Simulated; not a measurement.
`CC[SiH](Cl)O[SiH3]` + H–F → `F[SiH](Cl)O[SiH3]` + ethane at 400 K and 1 bar (ligand exchange at the Si–C bond).

Gas-phase electronic energies from the program, PBE0-D4/def2-TZVP geometries. CCSD(T)/CBS adds triple-zeta CCSD(T) − MP2 to the extrapolated MP2 energy (def2 sets, frozen cores). This one scheme is used for every species. Each species was taken in one conformer, which may not be the lowest.

```
             species  CCSD(T)/CBS energy (Eh)  H − E (kJ/mol)  S (J/(mol·K))
`CC[SiH](Cl)O[SiH3]`              -1194.79013           324.9          479.6
                 H–F               -100.39570            36.5          182.2
 `F[SiH](Cl)O[SiH3]`              -1215.52253           150.0          418.5
                `CC`                -79.71954           213.5          244.3
```

H − E and S are ideal-gas, rigid-rotor, harmonic terms from PBE0-D4/def2-TZVP, for one conformer and one mirror image of each species. 1 Eh = 2625.50 kJ/mol, R = 8.31446 J/(mol·K).

Q: By hand: ΔE, ΔH, ΔS and ΔG.

A: ΔE = (-1215.52253) + (-79.71954) − (-1194.79013) − (-100.39570) = -0.05624 Eh = -147.7 kJ/mol. Δ(H − E) = 150.0 + 213.5 − 324.9 − 36.5 = 2.1, so ΔH = -145.6 kJ/mol. ΔS = 418.5 + 244.3 − 479.6 − 182.2 = 1.0 J/(mol·K). ΔG = -145.6 − 400 × (1.0)/1000 = -146.0 kJ/mol.

Q: By hand: the equilibrium constant, and the temperature at which ΔG would vanish if ΔH and ΔS stayed fixed.

A: log₁₀ K = −ΔG/(RT ln 10) = 19.1. ΔH and −TΔS have one sign here, so there is no such temperature. One of them is within its doubt of zero, so this could turn.

The number of gas molecules stays the same, so ΔS is small and ΔH decides. A doubt of 5 kJ/mol in ΔE shifts log₁₀ K by 0.7 here. Other conformers and mirror images would add mixing entropy, several J/(mol·K) or more a flexible species. Modes under 60 cm⁻¹, often nearly free rotors, make the harmonic entropy too high. These are equilibria of isolated gas molecules and say nothing of rates. Largest T1 diagnostic: 0.011 (customary marks: 0.02 for closed shells, 0.045 for open ones).

Wall times of runs on species here (2 to 15 atoms): PBE0-D4/def2-TZVP relaxation (4 runs), 0.76 s to 3 min each on 2 to 4 threads, plus one NVIDIA H100 GPU for one of the runs; PBE0-D4/def2-TZVP vibrational analysis (4 runs), 1.2 s to 5.3 min each on 2 to 4 threads, plus one NVIDIA H100 GPU for one of the runs. The processor was Arm Neoverse V2 (where recorded). Some hosts and some GPUs were shared, so the times are rough. The program was a development build.
